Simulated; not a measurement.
Harmonic frequencies (cm⁻¹) at PBE0-D4/def2-TZVP from the program: 32, 48, 86, 127, 296, 396, 422, 433, 598, 600, 611, 909, 932, 950, 2026, 2226, 2242, 2245.

Each molecule was computed in one conformer, which needn't be the lowest.

Problem. Which molecule is it?
A. `[SiH3][Se][GaH][Cl]`
B. `B[S][AlH][NH2]`
C. `[SiH3][Al]1[O][SiH2]1`
D. `F[SiH]1BCO1`

Solution. A.

Wall-clock times of runs on species here: PBE0-D4/def2-TZVP vibrational analysis (4 runs), 1.7 to 3.1 min each. They ran on 2 threads of various AMD EPYC, Arm Neoverse and Intel Xeon processors, plus one NVIDIA H100 GPU for one of the runs. Shared hosts and GPUs; development build.
